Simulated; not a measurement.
Problem. The mean radii <r> (bohr) of the occupied orbitals of an atom or ion are listed with their occupations. Calculated with a radial shooting solver on a logarithmic mesh with Libxc functionals: scalar-relativistic Kohn-Sham, BLYP, spin-polarised, spherical densities, point nucleus.

| orbital | occ. | <r> |
|---|---|---|
| 1s down | 1 | 0.01176 |
| 1s up | 1 | 0.01176 |
| 2s up | 1 | 0.04938 |
| 2s down | 1 | 0.04938 |
| 2p up | 3 | 0.04751 |
| 2p down | 3 | 0.04751 |
| 3s up | 1 | 0.1278 |
| 3s down | 1 | 0.1278 |
| 3p up | 3 | 0.1346 |
| 3p down | 3 | 0.1346 |
| 3d up | 5 | 0.1231 |
| 3d down | 5 | 0.1231 |
| 4s up | 1 | 0.2743 |
| 4s down | 1 | 0.2743 |
| 4p up | 3 | 0.3003 |
| 4p down | 3 | 0.3003 |
| 4d up | 5 | 0.3102 |
| 4d down | 5 | 0.3102 |
| 4f up | 7 | 0.2995 |
| 4f down | 7 | 0.2995 |
| 5s up | 1 | 0.5551 |
| 5s down | 1 | 0.5549 |
| 5p up | 3 | 0.6320 |
| 5p down | 3 | 0.6318 |
| 5d up | 5 | 0.7294 |
| 5d down | 5 | 0.7292 |
| 6s up | 1 | 1.226 |
| 6s down | 1 | 1.227 |
| 6p up | 3 | 1.588 |
| 6p down | 3 | 1.593 |
| 5f up | 7 | 1.089 |
| 5f down | 6 | 1.097 |
| 7s up | 1 | 3.786 |
| 7s down | 1 | 3.801 |

Name the element and its charge. Open shells, if any, are filled with parallel spins first.

Solution. Z = 101, mendelevium, charge 0: Md in [Rn] 5f13 7s2. The 1s radius gives Z: for a bare nucleus <r> = (2 gamma + 1)/(2Z) with gamma = sqrt(1 - (Z/c)^2), 0.01164 bohr for Z = 101, and screening makes it slightly larger (0.01176 here). The occupations add up to 101, and the charge is Z minus that.

Timing: the run behind this took 0.59 s of wall time on one thread (processor not recorded).
